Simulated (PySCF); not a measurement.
## Distorted geometries of [ThON]−

[ThON]− (singlet). PySCF 2.14.0, RKS PBE0, Th Stuttgart RSC 1997 with ECP60, O def2-SVP, N def2-SVP; non-relativistic Hamiltonian with scalar-relativistic core potentials where named; density fitting; no spin-orbit coupling. Relaxed geometry:

```xyz
3

Th   -0.5200   -0.0137   -0.0215
O     0.4440    0.0117    1.6896
N     0.5018    0.0132   -1.6084
```

**Question.** Order these distorted geometries by energy above the relaxed one, lowest first.
A.
```xyz
3

Th   -0.4592   -0.1046   -0.0835
O     0.4581   -0.0983    1.6962
N     0.4268    0.2141   -1.5529
```
B.
```xyz
3

Th   -0.5144   -0.0918    0.0158
O     0.4566    0.0489    1.7772
N     0.4835    0.0542   -1.7332
```
C.
```xyz
3

Th   -0.3843   -0.0400    0.0358
O     0.3153    0.0460    1.6544
N     0.4947    0.0053   -1.6304
```

**Answer.** B (0.30 eV), A (0.42 eV), C (0.79 eV).

**Question.** Which forces (eV/Å) act in the one that lies 0.42 eV up?

**Answer.** 
```
Th  -3.11 -1.20  5.93
O   -0.21  0.00 -0.38
N    3.33  1.20 -5.55
```
Forces carry noise of the integration grid, about 0.01 to 0.03 eV/Å.

The gap of the closed shell is small, and it wasn't tested for a lower spin-broken solution at this geometry.

Timing: 5 timed runs behind this (inputs of 3 atoms) needed 6.6 to 76 s of wall time each (median 7 s), on 2 threads of Intel Xeon Platinum 8259CL (Skylake/Cascade Lake). The hosts were shared, so the times are rough.
